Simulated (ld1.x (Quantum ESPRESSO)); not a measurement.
# silicon: ultrasoft pseudisation with PBE, non-relativistic reference atom.

ld1.x (Quantum ESPRESSO) 7.5 input, shortened:

```
&input
   title='Si', zed=14., rel=0, dft='PBE', iswitch=3,
   config='[Ne] 3s2 3p2'
 /
 &inputp
   pseudotype=3, tm=.true., lloc=-2, rcloc=1.50,
   nlcc=.true., rcore=1.15
 /
4
3S  1  0   2.00   0.00  1.60  1.90  0.0
3S  1  0   0.00  -0.40  1.60  1.90  0.0
3P  2  1   2.00   0.00  2.05  2.25  0.0
3P  2  1   0.00   3.60  2.05  2.25  0.0
 &test
   configts(1)='3s2 3p2'
 /
```

Results:

- Configuration tests: test run stopped at test 5 of 7 (negative rho)
- Lowest eigenvalue of the overlap operator: 0.41 (s channel)

A Bessel basis up to 400 Ry misses an occupied level by 0.20 Ry, so cutoffs and ghosts were not judged.

Generation and tests took about 1 s on one core of a shared server CPU.
